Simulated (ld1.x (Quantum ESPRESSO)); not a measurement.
PBEsol TM dataset for Pa (Z = 91), scalar-relativistic all-electron reference.

Input for ld1.x (Quantum ESPRESSO) 7.5:

```
&input
   title='Pa', zed=91., rel=1, dft='PBESOL', iswitch=3,
   config='[Rn] 5f3 6d0 7s2 7p0',
   nld=4, rlderiv=3.30, eminld=-9.0, emaxld=5.0, deld=0.04
 /
 &inputp
   pseudotype=2, tm=.true., lloc=1,
   nlcc=.false.,
   file_pseudopw='Pa.UPF', file_wfcaegen='ae.wfc', file_wfcncgen='nc.wfc', file_beta='beta', file_chi='chi'
 /
4
6S  1  0   2.00   0.00  1.40  1.40  0.0
5D  3  2  10.00   0.00  0.85  0.85  0.0
5F  4  3   3.00   0.00  1.45  1.45  0.0
6P  2  1   6.00   0.00  3.05  3.05  0.0
 &test
   configts(1)='5d10 5f3 6s2 6p6 6d0 7s2 7p0'
 /
```

Command:

```bash
ld1.x < Pa.in > Pa.out
```

The program printed (shortened: banner, matrices, multipoles, cross overlaps and the repeated all-electron block are left out):

```
Program LD1 v.7.5
     --------------------------- All-electron run ----------------------------

     Pa
     scalar relativistic calculation

     atomic number is 91.00
     dft =PBESOL   lsd =0 sic =0 latt =0  beta=0.20 tr2=1.0E-14
     Exchange-correlation= PBESOL
                           (   1   4  10   8   0   0   0)
     mesh =1291 r(mesh) = 100.90107 a.u. xmin = -7.00 dx = 0.01250
     1 Ry =  13.60569312 eV, c = 137.03599908

     n l     nl                  e(Ry)          e(Ha)          e(eV)
     1 0     1S 1( 2.00)     -8306.4439     -4153.2220   -113014.9271
     2 0     2S 1( 2.00)     -1546.3964      -773.1982    -21039.7955
     2 1     2P 1( 6.00)     -1288.7816      -644.3908    -17534.7664
     3 0     3S 1( 2.00)      -388.7023      -194.3512     -5288.5644
     3 1     3P 1( 6.00)      -317.0287      -158.5143     -4313.3950
     4 0     4S 1( 2.00)       -98.0766       -49.0383     -1334.3999
     4 1     4P 1( 6.00)       -74.6657       -37.3328     -1015.8784
     3 2     3D 1(10.00)      -253.9805      -126.9902     -3455.5801
     5 0     5S 1( 2.00)       -21.3986       -10.6993      -291.1429
     5 1     5P 1( 6.00)       -14.2166        -7.1083      -193.4262
     4 2     4D 1(10.00)       -50.8102       -25.4051      -691.3073
     6 0     6S 1( 2.00)        -3.1996        -1.5998       -43.5323
     5 2     5D 1(10.00)        -6.6025        -3.3013       -89.8320
     4 3     4F 1(14.00)       -25.3850       -12.6925      -345.3805
     6 1     6P 1( 6.00)        -1.5255        -0.7627       -20.7551
     5 3     5F 1( 3.00)        -0.0181        -0.0091        -0.2465
     6 2     6D 1( 0.00)        -0.1309        -0.0654        -1.7809
     7 0     7S 1( 2.00)        -0.2841        -0.1421        -3.8659
     7 1     7P 1( 0.00)        -0.0786        -0.0393        -1.0689

     final scf error:  1.5E-15 reached in  29 iterations

     Etot =  -54398.372308 Ry,  -27199.186154 Ha, -740127.560006 eV

     Ekin =   63763.925429 Ry,   31881.962714 Ha,  867552.401704 eV
     Encl = -137562.393085 Ry,  -68781.196543 Ha,-1871631.705585 eV
     Eh   =   20312.495198 Ry,   10156.247599 Ha,  276365.576223 eV
     Exc  =    -912.399849 Ry,    -456.199924 Ha,  -12413.832349 eV

     normalization and overlap integrals

     s(1S/1S) =  1.000000  <r> =   0.0139  <r2> =    0.0003  r(max) =   0.0082
     s(2S/2S) =  1.000000  <r> =   0.0582  <r2> =    0.0040  r(max) =   0.0492
     s(2P/2P) =  1.000000  <r> =   0.0541  <r2> =    0.0036  r(max) =   0.0419
     s(3S/3S) =  1.000000  <r> =   0.1502  <r2> =    0.0259  r(max) =   0.1390
     s(3P/3P) =  1.000000  <r> =   0.1543  <r2> =    0.0276  r(max) =   0.1407
     s(4S/4S) =  1.000000  <r> =   0.3259  <r2> =    0.1198  r(max) =   0.3093
     s(4P/4P) =  1.000000  <r> =   0.3507  <r2> =    0.1396  r(max) =   0.3293
     s(3D/3D) =  1.000000  <r> =   0.1403  <r2> =    0.0230  r(max) =   0.1152
     s(5S/5S) =  1.000000  <r> =   0.6819  <r2> =    0.5196  r(max) =   0.6467
     s(5P/5P) =  1.000000  <r> =   0.7686  <r2> =    0.6629  r(max) =   0.7147
     s(4D/4D) =  1.000000  <r> =   0.3643  <r2> =    0.1527  r(max) =   0.3334
     s(6S/6S) =  1.000000  <r> =   1.5212  <r2> =    2.5865  r(max) =   1.3863
     s(5D/5D) =  1.000000  <r> =   0.9092  <r2> =    0.9396  r(max) =   0.8201
     s(4F/4F) =  1.000000  <r> =   0.3623  <r2> =    0.1539  r(max) =   0.2906
     s(6P/6P) =  1.000000  <r> =   1.8942  <r2> =    4.0478  r(max) =   1.6722
     s(5F/5F) =  1.000002  <r> =   1.8647  <r2> =    5.0672  r(max) =   1.1350
     s(6D/6D) =  1.000000  <r> =   3.6306  <r2> =   16.0092  r(max) =   2.5900
     s(7S/7S) =  1.000000  <r> =   4.2657  <r2> =   20.5734  r(max) =   3.6753
     s(7P/7P) =  1.000000  <r> =   6.3762  <r2> =   46.8224  r(max) =   5.2155

     ------------------------ End of All-electron run ------------------------

     --------------------- Generating NC pseudopotential ---------------------

      Generating local pot.: lloc=1, matching radius rcloc =   3.0500

      Wfc   6S  rcut= 1.404  Using Troullier-Martins method

      Wfc   5D  rcut= 0.851  Using Troullier-Martins method

      Wfc   5F  rcut= 1.439  Using Troullier-Martins method

       Warning: n=2, l=0 expected 1 nodes, found 2
       Setting wfc to zero for this iteration
       (This warning will only be printed once per wavefunction)

     ------------------- End of pseudopotential generation -------------------

     Computing logarithmic derivative in   3.30491

       Warning: n=3, l=2 expected 0 nodes, found 1
       Setting wfc to zero for this iteration
       (This warning will only be printed once per wavefunction)

       Warning: n=1, l=0 expected 0 nodes, found 1
       Setting wfc to zero for this iteration
       (This warning will only be printed once per wavefunction)

     Message from routine run_pseudo:
     Warning: convergence not achieved
     Computing logarithmic derivative in   3.30491
     Computing the partial wave expansion
     R is outside the sphere for l=    0 j= 0.00
       no projector for channel:   1
     R is outside the sphere for l=    2 j= 0.00
     R is outside the sphere for l=    3 j= 0.00

     ---------------------- Testing the pseudopotential ----------------------

     Pa
     scalar relativistic calculation

     atomic number is 91.00   valence charge is 23.00
     dft =PBESOL   lsd =0 sic =0 latt =0  beta=0.20 tr2=1.0E-14
     mesh =1291 r(mesh) = 100.90107 xmin = -7.00 dx = 0.01250

     n l     nl             e AE (Ry)        e PS (Ry)    De AE-PS (Ry)
     3 2     5D   1(10.00)       -6.60253       -5.72929       -0.87324  !
     4 3     5F   1( 3.00)       -0.01812       -0.00000       -0.01812  !
     1 0     6S   1( 2.00)       -3.19957       -2.41021       -0.78936  !
     2 1     6P   1( 6.00)       -1.52547       -0.69301       -0.83246  !
     4 2     6D   1( 0.00)       -0.13089       -0.03927       -0.09162  !
     2 0     7S   1( 2.00)       -0.28414       -0.00000       -0.28414  !
     3 1     7P   1( 0.00)       -0.07856       -0.02357       -0.05499  !

     eps = 1.6E-11  iter =201

     Etot =  -54398.372308 Ry,  -27199.186154 Ha, -740127.560006 eV
     Etotps =  -372.289017 Ry,    -186.144508 Ha,   -5065.250112 eV

     Ekin =     152.969951 Ry,      76.484975 Ha,    2081.262210 eV
     Encl =    -651.114452 Ry,    -325.557226 Ha,   -8858.863424 eV
     Ehrt =     315.366182 Ry,     157.683091 Ha,    4290.775494 eV
     Ecxc =     -30.164886 Ry,     -15.082443 Ha,    -410.414187 eV
     Epseu=    -159.345811 Ry,     -79.672906 Ha,   -2168.010205 eV

     ---------------------- End of pseudopotential test ----------------------
```

Generation and configuration tests took about 23 s on one core of a shared server CPU.

Transferability test of the new file with ld1.x, input:

```
&input
   title='Pa', zed=91., rel=1, dft='PBESOL', iswitch=2,
   config='[Rn] 5f3 6d0 7s2 7p0'
 /
 &test
   file_pseudo='Pa.UPF', nconf=8,
   configts(1)='5d10 5f3 6s2 6p6 6d0 7s2 7p0',
   configts(2)='5d10 5f2 6s2 6p6 6d1 7s2 7p0',
   configts(3)='5d10 5f2 6s2 6p6 6d1 7s1 7p0',
   configts(4)='5d10 5f2 6s2 6p6 6d1 7s0 7p0',
   configts(5)='5d10 5f2 6s2 6p6 6d1 7s1.5 7p0',
   configts(6)='5d10 5f2 6s1 6p6 6d1 7s2 7p0',
   configts(7)='5d10 5f3 6s2 6p6 6d0 7s1 7p0',
   configts(8)='5d10 5f1 6s2 6p6 6d2 7s2 7p0'
 /
```

```bash
ld1.x < Pa.test.in > Pa.test.out
```

Pseudopotential blocks of its output, shortened (energy terms left out; the distinct warnings before each block abridged to one line each):

```
     BEWARE! Errors in PS-KS equations
     Warning: n=1, l=0 expected 0 nodes, found 1
     Warning: n=3, l=2 expected 0 nodes, found 1
     ---------------------- Testing the pseudopotential ----------------------

     n l     nl             e AE (Ry)        e PS (Ry)    De AE-PS (Ry)
     3 2     5D   1(10.00)       -6.60253       -5.72929       -0.87324  !
     4 3     5F   1( 3.00)       -0.01812       -0.00000       -0.01812  !
     1 0     6S   1( 2.00)       -3.19957       -2.41021       -0.78936  !
     2 1     6P   1( 6.00)       -1.52547       -0.69301       -0.83246  !
     4 2     6D   1( 0.00)       -0.13089       -0.03927       -0.09162  !
     2 0     7S   1( 2.00)       -0.28414       -0.00000       -0.28414  !
     3 1     7P   1( 0.00)       -0.07856       -0.02357       -0.05499  !

     eps = 8.7E-15  iter =109

     Etot =  -54398.372307 Ry,  -27199.186154 Ha, -740127.560004 eV
     Etotps =  -372.289016 Ry,    -186.144508 Ha,   -5065.250101 eV

     ---------------------- End of pseudopotential test ----------------------

          Warning: convergence not achieved
     ---------------------- Testing the pseudopotential ----------------------

     n l     nl             e AE (Ry)        e PS (Ry)    De AE-PS (Ry)
     3 2     5D   1(10.00)       -6.84047       -5.73528       -1.10518  !
     4 3     5F   1( 2.00)       -0.17435       -0.00000       -0.17435  !
     1 0     6S   1( 2.00)       -3.36116       -2.41555       -0.94562  !
     2 1     6P   1( 6.00)       -1.64752       -0.69779       -0.94973  !
     4 2     6D   1( 1.00)       -0.17537       -0.00000       -0.17537  !
     2 0     7S   1( 2.00)       -0.30823       -0.00000       -0.30823  !
     3 1     7P   1( 0.00)       -0.08391       -0.02517       -0.05873  !

     eps = 4.7E-13  iter =201

     Etot =  -54398.430886 Ry,  -27199.215443 Ha, -740128.357012 eV
     Etotps =  -372.277538 Ry,    -186.138769 Ha,   -5065.093932 eV
     dEtot_ae =      -0.058579 Ry
     dEtot_ps =       0.011478 Ry,   Delta E=      -0.070057 Ry

     ---------------------- End of pseudopotential test ----------------------

          Warning: convergence not achieved
     Warning: n=2, l=0 expected 1 nodes, found 2
     ---------------------- Testing the pseudopotential ----------------------

     n l     nl             e AE (Ry)        e PS (Ry)    De AE-PS (Ry)
     3 2     5D   1(10.00)       -7.27822       -6.28544       -0.99278  !
     4 3     5F   1( 2.00)       -0.60999       -0.00000       -0.60999  !
     1 0     6S   1( 2.00)       -3.80079       -2.93304       -0.86775  !
     2 1     6P   1( 6.00)       -2.08670       -1.22040       -0.86630  !
     4 2     6D   1( 1.00)       -0.57653       -0.00000       -0.57653  !
     2 0     7S   1( 1.00)       -0.67310       -0.46985       -0.20326  !
     3 1     7P   1( 0.00)       -0.38654       -0.11596       -0.27058  !

     eps = 1.1E-11  iter =201

     Etot =  -54397.943764 Ry,  -27198.971882 Ha, -740121.729375 eV
     Etotps =  -370.474241 Ry,    -185.237120 Ha,   -5040.558830 eV
     dEtot_ae =       0.428543 Ry
     dEtot_ps =       1.814775 Ry,   Delta E=      -1.386232 Ry

     ---------------------- End of pseudopotential test ----------------------

          Warning: convergence not achieved
     Warning: n=3, l=1 expected 1 nodes, found 0
     ---------------------- Testing the pseudopotential ----------------------

     n l     nl             e AE (Ry)        e PS (Ry)    De AE-PS (Ry)
     3 2     5D   1(10.00)       -7.78395       -6.91658       -0.86737  !
     4 3     5F   1( 2.00)       -1.10992       -0.24773       -0.86218  !
     1 0     6S   1( 2.00)       -4.30710       -3.43809       -0.86901  !
     2 1     6P   1( 6.00)       -2.58885       -1.72597       -0.86287  !
     4 2     6D   1( 1.00)       -1.02719       -0.16128       -0.86591  !
     2 0     7S   1( 0.00)       -1.06861       -1.15213        0.08352  !
     3 1     7P   1( 0.00)       -0.72292       -0.72292        0.00000

     eps = 1.8E-10  iter =201

     Etot =  -54397.075602 Ry,  -27198.537801 Ha, -740109.917429 eV
     Etotps =  -368.906062 Ry,    -184.453031 Ha,   -5019.222669 eV
     dEtot_ae =       1.296705 Ry
     dEtot_ps =       3.382954 Ry,   Delta E=      -2.086248 Ry

     ---------------------- End of pseudopotential test ----------------------

          Warning: convergence not achieved
     Warning: n=2, l=1 expected 0 nodes, found 1
     Warning: n=4, l=2 expected 1 nodes, found 2
     Warning: n=4, l=3 expected 0 nodes, found 1
     ---------------------- Testing the pseudopotential ----------------------

     n l     nl             e AE (Ry)        e PS (Ry)    De AE-PS (Ry)
     3 2     5D   1(10.00)       -7.04971       -9.66297        2.61326  !
     4 3     5F   1( 2.00)       -0.38295       -0.00003       -0.38293  !
     1 0     6S   1( 2.00)       -3.57146       -5.94762        2.37616  !
     2 1     6P   1( 6.00)       -1.85795       -4.09650        2.23855  !
     4 2     6D   1( 1.00)       -0.36855       -0.00000       -0.36855  !
     2 0     7S   1( 1.50)       -0.48577       -0.09736       -0.38840  !
     3 1     7P   1( 0.00)       -0.22960       -0.06888       -0.16072  !

     eps = 8.5E-12  iter =201

     Etot =  -54398.232995 Ry,  -27199.116498 Ha, -740125.664566 eV
     Etotps =  -365.200677 Ry,    -182.600339 Ha,   -4968.808342 eV
     dEtot_ae =       0.139312 Ry
     dEtot_ps =       7.088339 Ry,   Delta E=      -6.949026 Ry

     ---------------------- End of pseudopotential test ----------------------

          BEWARE! Errors in PS-KS equations
     ---------------------- Testing the pseudopotential ----------------------

     n l     nl             e AE (Ry)        e PS (Ry)    De AE-PS (Ry)
     3 2     5D   1(10.00)       -7.66514       -0.89197       -6.77317  !
     4 3     5F   1( 2.00)       -0.91895       -0.00006       -0.91888  !
     1 0     6S   1( 1.00)       -4.11044       -4.59571        0.48527  !
     2 1     6P   1( 6.00)       -2.34257       -0.00000       -2.34257  !
     4 2     6D   1( 1.00)       -0.72124       -0.00006       -0.72118  !
     2 0     7S   1( 2.00)       -0.76335       -0.00260       -0.76075  !
     3 1     7P   1( 0.00)       -0.43764       -0.43764        0.00000

     eps = 9.9E-15  iter = 85

     Etot =  -54394.709742 Ry,  -27197.354871 Ha, -740077.728267 eV
     Etotps =   -33.660932 Ry,     -16.830466 Ha,    -457.980314 eV
     dEtot_ae =       3.662565 Ry
     dEtot_ps =     338.628084 Ry,   Delta E=    -334.965518 Ry

     ---------------------- End of pseudopotential test ----------------------

          BEWARE! Errors in PS-KS equations
     ---------------------- Testing the pseudopotential ----------------------

     n l     nl             e AE (Ry)        e PS (Ry)    De AE-PS (Ry)
     3 2     5D   1(10.00)       -7.00685       -6.22282       -0.78403  !
     4 3     5F   1( 3.00)       -0.42540       -0.00000       -0.42540  !
     1 0     6S   1( 2.00)       -3.61428       -2.88116       -0.73313  !
     2 1     6P   1( 6.00)       -1.94335       -1.17484       -0.76851  !
     4 2     6D   1( 0.00)       -0.50917       -0.15275       -0.35642  !
     2 0     7S   1( 1.00)       -0.63130       -0.41693       -0.21438  !
     3 1     7P   1( 0.00)       -0.36484       -0.10945       -0.25539  !

     eps = 7.6E-15  iter =118

     Etot =  -54397.918836 Ry,  -27198.959418 Ha, -740121.390217 eV
     Etotps =  -370.557484 Ry,    -185.278742 Ha,   -5041.691408 eV
     dEtot_ae =       0.453471 Ry
     dEtot_ps =       1.731532 Ry,   Delta E=      -1.278061 Ry

     ---------------------- End of pseudopotential test ----------------------

          Warning: convergence not achieved
     ---------------------- Testing the pseudopotential ----------------------

     n l     nl             e AE (Ry)        e PS (Ry)    De AE-PS (Ry)
     3 2     5D   1(10.00)       -7.14268       -5.74157       -1.40111  !
     4 3     5F   1( 1.00)       -0.37914       -0.00000       -0.37914  !
     1 0     6S   1( 2.00)       -3.55709       -2.42124       -1.13586  !
     2 1     6P   1( 6.00)       -1.79327       -0.70284       -1.09043  !
     4 2     6D   1( 2.00)       -0.23027       -0.00000       -0.23027  !
     2 0     7S   1( 2.00)       -0.33374       -0.00000       -0.33374  !
     3 1     7P   1( 0.00)       -0.08908       -0.02673       -0.06236  !

     eps = 2.1E-13  iter =201

     Etot =  -54398.355600 Ry,  -27199.177800 Ha, -740127.332695 eV
     Etotps =  -372.265053 Ry,    -186.132527 Ha,   -5064.924075 eV
     dEtot_ae =       0.016707 Ry
     dEtot_ps =       0.023962 Ry,   Delta E=      -0.007256 Ry

     ---------------------- End of pseudopotential test ----------------------
```
